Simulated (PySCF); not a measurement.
Fe(SbH3)(CO)4, C₄H₃FeO₄Sb (singlet state).
Cartesian coordinates in Å at the PBE0-D3(BJ)/def2-SVP level; atoms count from 1:
```xyz
13
C4H3FeO4Sb angstrom
Fe     0.0030    0.0050   -0.6053
Sb    -0.0163   -0.0389    1.8716
H      0.8164    1.1617    2.7379
H      0.6104   -1.3822    2.7009
H     -1.4900    0.0699    2.7092
C      0.0239    0.0386   -2.3614
O      0.0388    0.0584   -3.5049
C      1.7801    0.0008   -0.5632
O      2.9285    0.0012   -0.5680
C     -0.8777    1.5497   -0.5546
O     -1.4424    2.5497   -0.5497
C     -0.8879   -1.5347   -0.6223
O     -1.4563   -2.5315   -0.6681
```

The closed-shell ground state was solved at several levels (PySCF, density fitting, gas phase). Atoms past krypton carry effective core potentials; spin–orbit coupling is left out.

| level | basis functions | HOMO (eV) | LUMO (eV) | gap (eV) | dipole (D) |
| --- | --- | --- | --- | --- | --- |
| PBE0/pcSseg-1 (pcSseg-2 on Fe, def2-TZVP on Sb) | 274 | -6.84 | -1.66 | 5.18 | 3.82 |
| PBE0/def2-SVPD | 262 | -6.86 | -1.74 | 5.12 | 3.87 |
| B3LYP/pcSseg-1 (pcSseg-2 on Fe, def2-TZVP on Sb) | 274 | -6.60 | -1.96 | 4.64 | 3.69 |

**Question.** What might PBE/pcSseg-1 (pcSseg-2 on Fe, def2-TZVP on Sb) (274 basis functions) give for the same quantities?

**Answer.** HOMO -5.71 eV, LUMO -2.85 eV, gap 2.86 eV, dipole 3.83 D.

**Question.** Over all these levels, which gives the widest orbital gap and which the narrowest?

**Answer.** PBE0/pcSseg-1 (pcSseg-2 on Fe, def2-TZVP on Sb) (global hybrid, 25 % exact exchange) has the widest, 5.18 eV, and PBE/pcSseg-1 (pcSseg-2 on Fe, def2-TZVP on Sb) (GGA) the narrowest, 2.86 eV. The two share the basis. From the narrowest to the widest the HOMO moves by -1.13 eV and the LUMO by +1.19 eV.

**Question.** In the pcSseg-1 (pcSseg-2 on Fe, def2-TZVP on Sb) basis, how does the gap go with the fixed share of exact exchange?

**Answer.** PBE (0 %) 2.86 eV; B3LYP (20 %) 4.64 eV; PBE0 (25 %) 5.18 eV. Each rise in the share widens the gap here.

**Question.** How far do the dipole and the HOMO energy spread over the levels?

**Answer.** The dipole runs from 3.69 to 3.87 D (mean 3.80 D) and the HOMO from -6.86 to -5.71 eV.

Cost: 4 timed runs behind this (inputs of 13 atoms) needed 99 s to 9 min of wall time each, on one thread of Arm Neoverse V2. For example: TDDFT PBE0/def2-SVPD, 9 min. The hosts were shared, so the times are rough.
